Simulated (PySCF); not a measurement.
NICS in rings of unrelated molecules.

Definitions: NICS(0) = −σiso at the ring centroid; NICS(1) = −σiso and NICS(1)zz = −σzz at ±1 Å along the ring normal z. Level: GIAO PBE0/pcSseg-1 (PySCF, non-relativistic, gas phase) on the GFN2-xTB geometries, one conformer each. Atom numbers follow the mapped SMILES.

Question: Order these rings by mean NICS(1)zz, lowest (most negative) first (ppm).
A. ring C5–C6–S7–C8–C9 in `[CH3:1][CH2:2][CH2:3][NH:4][c:5]1[cH:6][s:7][cH:8][c:9]1[SH:10]`
B. ring C3–C4–O5–Si6–O9 in `[CH3:1][O:2][C@@H:3]1[CH2:4][O:5][Si@@H:6]([CH2:7][Cl:8])[O:9]1`
C. ring C2–N3–C4–C5–S6 in `[NH2:1][c:2]1[n:3][cH:4][cH:5][s:6]1`
D. ring C2–C3–C5–C7 in `[CH2:1]=[C:2]1[C@@H:3]([CH3:4])[C@H:5]([CH3:6])[C@@H:7]1[NH2:8]`
E. ring C6–C7–C8–C9–O10 in `[CH3:1][S:2][CH2:3][P@@H+:4]([CH3:5])[c:6]1[cH:7][cH:8][cH:9][o:10]1` (charge +1)
F. ring C2–C3–C4–C9–C11 in `[F:1][C@@H:2]1[CH:3]=[C:4]([C:5]([F:6])([F:7])[F:8])[C@@H:9]2[CH2:10][C@H:11]12`

Answer: E (-27.0), A (-22.1), C (-21.0), B (-4.8), F (0.8), D (2.7).

```csv
SMILES,ring,NICS(0),NICS(1),NICS(1)zz,HOMA,rms pucker (Å),ring atoms with four or more neighbours
CSC[P@@H+](C)c1ccco1,5-membered ring with O; formal bonds all aromatic,-12.0,-10.8,-27.0,0.53,0.00,0
CCCNc1cscc1S,5-membered ring with S; formal bonds all aromatic,-13.0,-10.2,-22.1,0.73,0.00,0
Nc1nccs1,5-membered ring with N and S; formal bonds all aromatic,-11.0,-9.4,-21.0,0.66,0.00,0
CO[C@@H]1CO[Si@@H](CCl)O1,5-membered ring with 2 O and Si; formal bonds all single,-7.1,-2.9,-4.8,–,0.12,3
F[C@@H]1C=C(C(F)(F)F)[C@@H]2C[C@H]12,"5-membered carbocycle; formal bonds 1 double, 4 single",-4.7,-4.0,0.8,–,0.01,3
C=C1[C@@H](C)[C@H](C)[C@@H]1N,4-membered carbocycle; formal bonds all single,1.2,-1.2,2.7,–,0.03,3
```

NICS(0) gives another order. The isotropic NICS(1) gives another order. HOMA uses Krygowski's 1993 parameters; it is left out where a ring has a four-coordinate atom, a triple bond, no multiple bond or a kind of bond without parameters. NICS(1) and NICS(1)zz are means over the two faces.

Timing: 6 timed runs behind this (PBE0/pcSseg-1 NMR shielding; inputs of 10 to 22 atoms) needed 7.8 to 95 s of wall time each (median 72 s), on one thread of Arm Neoverse N1 or Intel Xeon at 2.7 GHz (where recorded). Some hosts were shared, so the times are rough.
